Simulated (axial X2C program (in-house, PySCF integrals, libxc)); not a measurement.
**NCmN⁻: the levels of the configuration f(δφ)4 s1 f(π)0**

Calculated with an axial X2C code built on PySCF integrals: two-component X2C with atomic mean-field Coulomb and Gaunt terms, basis N dyall-v3z, Cm dyall-v3z (cores contracted in-house). Orbitals come from Hartree–Fock averaged over the configuration Cm f(δφ)4 s1 f(π)0; CI then distributes these electrons over the f(δφ), s, f(π) shells of Cm.

N–Cm–N held linear, both bonds 1.659 Å (near the minimum of the configuration average).

Active spinors (ω > 0):

| shell | ω | ε (eV) | character |
| --- | --- | --- | --- |
| f(δφ) | 3/2 | 0.37 | 98% Cm f |
| f(δφ) | 5/2 | 0.52 | 100% Cm f |
| f(δφ) | 5/2 | 1.69 | 100% Cm f |
| f(δφ) | 7/2 | 2.07 | 100% Cm f |
| s | 1/2 | 2.32 | 71% Cm s, 21% Cm d |
| f(π) | 1/2 | 9.75 | 60% Cm f, 22% Cm p, 14% N p |
| f(π) | 3/2 | 10.18 | 71% Cm f, 16% N p, 10% Cm p |

Lowest levels of this model:

| Ω | energy (cm⁻¹) | g∥ | configuration |
| --- | --- | --- | --- |
| 1/2 | 0 | 2.00 | 100% f(δφ)4 s1 |
| 3/2 | 2647 | 5.89 | 100% f(δφ)4 s1 |
| 1/2 | 3089 | 1.89 | 100% f(δφ)4 s1 |
| 5/2 | 5057 | 9.84 | 100% f(δφ)4 s1 |
| 3/2 | 5825 | 5.83 | 100% f(δφ)4 s1 |
| 1/2 | 14146 | 2.08 | 100% f(δφ)4 s1 |
| 11/2 | 15354 | 12.01 | 100% f(δφ)4 s1 |
| 9/2 | 15357 | 7.99 | 100% f(δφ)4 s1 |
| 7/2 | 16665 | 4.94 | 99% f(δφ)4 s1 |
| 9/2 | 16846 | 9.01 | 99% f(δφ)4 s1 |
| 1/2 | 17916 | 2.03 | 99% f(δφ)4 s1 |
| 13/2 | 17924 | 15.22 | 100% f(δφ)4 s1 |
| 11/2 | 18162 | 11.15 | 100% f(δφ)4 s1 |
| 11/2 | 20732 | 12.26 | 99% f(δφ)4 s1 |
| 9/2 | 20788 | 7.99 | 99% f(δφ)4 s1 |
| 1/2 | 21095 | 1.90 | 99% f(δφ)4 s1 |
| 7/2 | 22320 | 5.24 | 99% f(δφ)4 s1 |
| 3/2 | 22350 | 5.24 | 100% f(δφ)4 s1 |
| 9/2 | 22458 | 9.17 | 99% f(δφ)4 s1 |
| 1/2 | 22588 | 1.18 | 100% f(δφ)4 s1 |
| 21/2 | 22705 | 22.08 | 100% f(δφ)4 s1 |
| 19/2 | 22752 | 18.08 | 100% f(δφ)4 s1 |
| 13/2 | 22813 | 14.78 | 100% f(δφ)4 s1 |
| 11/2 | 22994 | 10.85 | 100% f(δφ)4 s1 |
| 15/2 | 24637 | 17.93 | 100% f(δφ)4 s1 |
| 11/2 | 24644 | 11.96 | 99% f(δφ)4 s1 |
| 9/2 | 24716 | 8.24 | 99% f(δφ)4 s1 |
| 13/2 | 25007 | 13.93 | 100% f(δφ)4 s1 |
| 5/2 | 25082 | 2.07 | 99% f(δφ)4 s1 |
| 7/2 | 25482 | 6.07 | 99% f(δφ)4 s1 |

g∥ is the magnitude of 2⟨Lz + ge Sz⟩ for the +Ω component.

Question: From Ω and g∥ of the lowest level, whose 2⟨Lz + ge Sz⟩ is positive, find ⟨Sz⟩ and ⟨Lz⟩ (ge = 2.0023).

Answer: Ω = ⟨Lz⟩ + ⟨Sz⟩ = 1/2 and ⟨Lz⟩ + ge⟨Sz⟩ = 1.000, so ⟨Sz⟩ = 0.50 and ⟨Lz⟩ = 0.00.

Occupations of the active spinors in the lowest level by ω, shell by shell in order of energy: -7/2: 0.12; -5/2: 0.74 0.28; -3/2: 0.86 0.00; -1/2: 0.02 0.00; 1/2: 0.98 0.00; 3/2: 0.85 0.00; 5/2: 0.74 0.28; 7/2: 0.13. The leading determinant has weight 0.47 among 198.

This point took 9 s on 1 thread of Arm Neoverse V2 (shared host).

There is no dynamic correlation: spin–orbit spacings and, for f shells, spacings inside one term are the most reliable numbers, splittings between terms come out too wide, and energies between configurations are not reliable, so the lowest level need not be the ground state of the molecule. At most 6 roots were kept for each Ω > 0 (twice that for Ω = 0) within 3.5 eV of the lowest, so higher up levels can be missing between those listed; levels with Ω > 0 are doubly degenerate and listed once, Ω = 0 levels singly. States that fill the shells left empty in the average are placed too high. For an anion, levels above electron detachment are held by the basis set. The molecule was held linear; bending was not examined.
